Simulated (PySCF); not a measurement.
Protons, H atoms and electrons added to or taken from c1ccncc1. Gas-phase values, no solvent. One relaxed conformer stands for each flexible species; it need not be the lowest. Strings in code marks are SMILES.

The HOMO–LUMO gap from two functionals at the same geometries (PBE0-D4/def2-TZVP), both in PySCF: PBE-D3(BJ)/def2-TZVP and B3LYP-D3(BJ)/def2-TZVP. B3LYP has the VWN-RPA correlation part, as in Gaussian. 

```json
[
 {"species": "proton added at C1 (`C1=CN=C[CH+]C1` (not the most basic site))", "PBE-D3(BJ)/def2-TZVP (eV)": "1.32", "B3LYP-D3(BJ)/def2-TZVP (eV)": "3.38"},
 {"species": "proton added at C2 (`C1=CN=CC[CH+]1` (not the most basic site))", "PBE-D3(BJ)/def2-TZVP (eV)": "1.78", "B3LYP-D3(BJ)/def2-TZVP (eV)": "3.81"},
 {"species": "proton added at C3 (`C1=C[N+]CC=C1` (not the most basic site))", "PBE-D3(BJ)/def2-TZVP (eV)": "1.61", "B3LYP-D3(BJ)/def2-TZVP (eV)": "3.60"},
 {"species": "proton added at N4 (`c1ccc[nH+]c1`)", "PBE-D3(BJ)/def2-TZVP (eV)": "4.56", "B3LYP-D3(BJ)/def2-TZVP (eV)": "6.03"}
]
```

Over these rows, drawn at random from the members with no instability flagged (it was tested for open shells, ions and some series alone), PBE minus B3LYP-D3(BJ): mean -1.89 eV, from -2.06 eV to -1.47 eV.
